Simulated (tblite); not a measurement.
A geometry optimisation, step by step.

Compound: C6H11FN2Si.
Atom-mapped SMILES: `[CH3:1][CH:2]([CH3:3])[n:4]1[n:5][c:6]([F:7])[cH:8][c:9]1[SiH3:10]` (hydrogens: H11, H12, H13 on C1; H14 on C2; H15, H16, H17 on C3; H18 on C8; H19, H20, H21 on Si10)

Computed with GFN2-xTB (tblite), gas phase: L-BFGS steps from a force-field or distance-geometry start until the largest atomic force falls under 0.01 eV/Å. 4 of its 47 geometries are shown.

Step 0: E = -837.2259 eV, largest atomic force 1.763 eV/Å
```
atom  x, y, z in Å  |  force x, y, z in eV/Å
C1     -2.220    0.572    0.058   -0.866   0.435  -0.094
C2     -1.074   -0.416   -0.006    0.611  -0.218   0.506
C3     -1.373   -1.594   -0.928   -0.453  -0.026  -0.338
N4      0.184    0.248   -0.378    0.177  -0.328   0.759
N5      0.254    0.823   -1.579    0.774   0.122   0.414
C6      1.478    1.325   -1.634    0.326   0.042   0.260
F7      1.967    1.999   -2.688   -0.418  -0.253   0.191
C8      2.216    1.082   -0.462   -0.565  -0.355   0.113
C9      1.360    0.356    0.372   -1.008   0.335  -1.407
Si10    1.671   -0.308    2.107    0.046   0.037  -0.004
H11    -2.450    0.996   -0.929    0.212  -0.193   0.269
H12    -2.002    1.402    0.736    0.100  -0.177  -0.134
H13    -3.144    0.088    0.433    0.585   0.121  -0.231
H14    -0.935   -0.831    1.007    0.215   0.171  -0.105
H15    -2.276   -2.120   -0.588    0.340   0.176   0.006
H16    -1.570   -1.250   -1.944    0.127   0.064   0.083
H17    -0.547   -2.297   -0.957    0.064   0.003   0.063
H18     3.225    1.373   -0.257   -0.032   0.018  -0.035
H19     1.489   -1.775    2.084    0.047   0.213   0.009
H20     0.685    0.293    3.031    0.155  -0.085  -0.142
H21     3.053    0.049    2.524   -0.438  -0.102  -0.184
```

Step 15: E = -837.3756 eV, largest atomic force 0.089 eV/Å
```
atom  x, y, z in Å  |  force x, y, z in eV/Å
C1     -2.201    0.576    0.064   -0.022   0.026   0.008
C2     -1.051   -0.428    0.037   -0.022   0.016  -0.004
C3     -1.358   -1.576   -0.921   -0.001  -0.010  -0.009
N4      0.170    0.233   -0.364   -0.014  -0.010   0.036
N5      0.251    0.812   -1.558   -0.025  -0.033   0.049
C6      1.469    1.315   -1.616   -0.037  -0.033   0.008
F7      1.888    1.972   -2.698   -0.003  -0.028   0.066
C8      2.191    1.062   -0.450    0.035   0.054  -0.061
C9      1.310    0.352    0.354    0.011   0.009  -0.039
Si10    1.624   -0.312    2.077    0.016   0.022  -0.033
H11    -2.365    0.969   -0.937    0.022   0.000   0.021
H12    -1.973    1.405    0.730    0.014  -0.011   0.003
H13    -3.110    0.091    0.409    0.013   0.013  -0.016
H14    -0.877   -0.821    1.046    0.003   0.014  -0.034
H15    -2.253   -2.100   -0.596    0.003  -0.012  -0.007
H16    -1.521   -1.182   -1.920    0.027   0.001  -0.005
H17    -0.530   -2.280   -0.954    0.006  -0.004   0.009
H18     3.195    1.349   -0.221    0.023   0.018  -0.016
H19     1.474   -1.769    2.070   -0.023  -0.015   0.006
H20     0.667    0.291    3.009   -0.023  -0.011   0.007
H21     2.989    0.058    2.438   -0.003  -0.004   0.008
```

Step 31: E = -837.3799 eV, largest atomic force 0.015 eV/Å
```
atom  x, y, z in Å  |  force x, y, z in eV/Å
C1     -2.190    0.585    0.069   -0.002  -0.001   0.002
C2     -1.052   -0.432    0.046    0.003   0.003   0.007
C3     -1.343   -1.578   -0.919   -0.004   0.004   0.002
N4      0.170    0.228   -0.351   -0.006   0.003  -0.008
N5      0.234    0.800   -1.548   -0.003   0.002  -0.008
C6      1.448    1.308   -1.622    0.000  -0.003   0.000
F7      1.852    1.962   -2.710    0.006  -0.001   0.012
C8      2.186    1.068   -0.464    0.005   0.000  -0.006
C9      1.318    0.355    0.352   -0.011   0.002  -0.003
Si10    1.618   -0.313    2.075    0.007  -0.003   0.012
H11    -2.328    0.996   -0.927    0.002  -0.001   0.007
H12    -1.957    1.399    0.752   -0.006  -0.010   0.002
H13    -3.113    0.110    0.392    0.002   0.002  -0.011
H14    -0.887   -0.828    1.054    0.011   0.000   0.008
H15    -2.248   -2.100   -0.621   -0.001  -0.002  -0.004
H16    -1.475   -1.180   -1.922    0.007  -0.003  -0.002
H17    -0.515   -2.283   -0.930   -0.014  -0.003   0.005
H18     3.192    1.364   -0.254    0.004   0.003   0.002
H19     1.452   -1.770    2.068    0.001  -0.001  -0.010
H20     0.649    0.279    3.003   -0.001   0.007  -0.007
H21     2.980    0.046    2.455    0.001   0.000   0.001
```

Step 46: E = -837.3806 eV, largest atomic force 0.009 eV/Å
```
atom  x, y, z in Å  |  force x, y, z in eV/Å
C1     -2.190    0.583    0.073   -0.003   0.004   0.005
C2     -1.050   -0.432    0.049    0.000   0.002  -0.004
C3     -1.344   -1.579   -0.915   -0.001  -0.005  -0.002
N4      0.171    0.228   -0.352   -0.001   0.006  -0.001
N5      0.234    0.800   -1.550    0.003   0.002  -0.002
C6      1.447    1.309   -1.624    0.005  -0.004  -0.004
F7      1.853    1.963   -2.711   -0.006   0.003  -0.002
C8      2.186    1.070   -0.467    0.003  -0.003  -0.002
C9      1.319    0.357    0.349   -0.003   0.004   0.003
Si10    1.619   -0.312    2.072    0.001  -0.004   0.007
H11    -2.312    1.012   -0.918    0.000  -0.005   0.001
H12    -1.969    1.384    0.774    0.003   0.006   0.005
H13    -3.116    0.102    0.372   -0.003  -0.003  -0.008
H14    -0.882   -0.827    1.057    0.003   0.003  -0.005
H15    -2.261   -2.086   -0.629   -0.005  -0.002   0.000
H16    -1.452   -1.185   -1.922    0.001   0.003   0.000
H17    -0.528   -2.298   -0.908    0.001  -0.006   0.000
H18     3.192    1.367   -0.257    0.001   0.003  -0.001
H19     1.449   -1.768    2.054    0.000  -0.001   0.009
H20     0.645    0.286    2.992    0.003  -0.005   0.004
H21     2.979    0.044    2.460   -0.002   0.001  -0.004
```

**Question.** Summarise the path.

**Answer.** The energy falls by 3.57 kcal/mol from step 0 to step 46; nine tenths of that is first reached at step 9. It falls at every step. The largest force goes from 1.763 to 0.009 eV/Å. Among the bonds N4–C9 changes most, from 1.399 to 1.352 Å; the atoms move by 0.071 Å rms after alignment.

**Question.** Follow the three bonds and two angles with the largest change from start to end.

**Answer.** 
```tsv
step	E above end (kcal/mol)	largest force (eV/Å)	N4–C9 (Å)	Si10–H21 (Å)	C2–N4 (Å)	F7–C6–C8 (°)	C3–C2–H14 (°)
0	3.57	1.763	1.399	1.486	1.470	123.3	106.9
2	1.53	0.354	1.362	1.473	1.458	124.7	107.5
4	0.87	0.282	1.357	1.462	1.454	126.5	108.3
6	0.61	0.201	1.358	1.459	1.451	126.7	108.9
8	0.36	0.168	1.356	1.458	1.444	126.4	109.4
10	0.22	0.094	1.353	1.459	1.442	126.6	109.7
12	0.17	0.086	1.352	1.461	1.444	127.1	109.8
14	0.14	0.087	1.352	1.460	1.445	127.3	109.8
16	0.10	0.073	1.352	1.459	1.446	127.1	109.9
18	0.08	0.043	1.352	1.458	1.446	126.7	109.9
20	0.07	0.056	1.352	1.459	1.446	126.7	109.9
22	0.05	0.053	1.352	1.460	1.446	126.7	110.0
24	0.04	0.030	1.352	1.459	1.444	126.7	110.0
26	0.03	0.055	1.352	1.459	1.444	126.8	110.0
28	0.02	0.027	1.352	1.460	1.444	127.0	109.9
30	0.02	0.028	1.352	1.460	1.445	127.0	109.9
32	0.02	0.012	1.352	1.458	1.445	127.0	109.9
34	0.01	0.025	1.352	1.458	1.445	127.0	109.9
36	0.01	0.022	1.352	1.459	1.445	127.0	109.9
38	0.01	0.022	1.352	1.460	1.445	127.0	110.0
40	0.01	0.015	1.352	1.459	1.445	126.9	109.9
42	0.00	0.022	1.352	1.458	1.445	126.9	109.9
44	0.00	0.023	1.352	1.458	1.445	126.9	109.9
46	0.00	0.009	1.352	1.459	1.445	126.9	109.9
```

What follows is the cost of the whole relaxation. Hardware: one thread, Arm Neoverse V1 (aarch64) (shared host). Cost: 0.42 s wall.
